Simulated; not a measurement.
Fr, configuration [Rn] 7s1 (the NIST ground configuration). Method: Dirac Kohn-Sham, PBE, spin-unpolarised, spherical densities, point nucleus; computed with a radial shooting solver on a logarithmic mesh with Libxc functionals.

Normalised radial functions P(r) = r R(r) (large component), r in bohr:

```
   r/bohr * 5d3/2, o 6s1/2, + 7p3/2 (the largest magnitude, 1.14, reaches the edge; | marks zero, & curves that meet)
 0.002706                             & o
 0.003817                             & o
 0.005385                             &  o
 0.007595                             & o
  0.01071                             & o
  0.01511                             +&
  0.02132                            o|&
  0.03007                          o  |+ *
  0.04242                         o   |+   *
  0.05983                           o +       *
   0.0844                             +  o      *
    0.119                            +|    o  *
   0.1679                             &o
   0.2369                 *     o     |+
   0.3341                *       o    |+
   0.4713                             +*     o
   0.6648                           + |          o        *
   0.9378                          o +|                          *
    1.323          o                  | +                *
    1.866         o                   |  +   *
    2.632                   o         |+*
    3.713                          &  *
    5.237                      +      &
    7.387                    +        &
    10.42                      +      &
     14.7                         +   &
    20.73                            +&
    29.25                             &
```

5d3/2: eigenvalue -60.199 eV, 2 radial nodes at r = 0.166, 0.463 bohr, <r> = 1.02 bohr, 90 % of the charge inside 1.50 bohr. 6s1/2: eigenvalue -28.254 eV, 5 radial nodes at r = 0.0170, 0.0690, 0.178, 0.395, 0.882 bohr, <r> = 1.77 bohr, 90 % of the charge inside 2.54 bohr. 7p3/2 (empty): eigenvalue -0.557 eV, 5 radial nodes at r = 0.0667, 0.188, 0.438, 1.02, 2.93 bohr, <r> = 8.84 bohr, 90 % of the charge inside 13.3 bohr.

Timing: the calculation behind this took 0.21 s of wall time on one thread (processor not recorded).
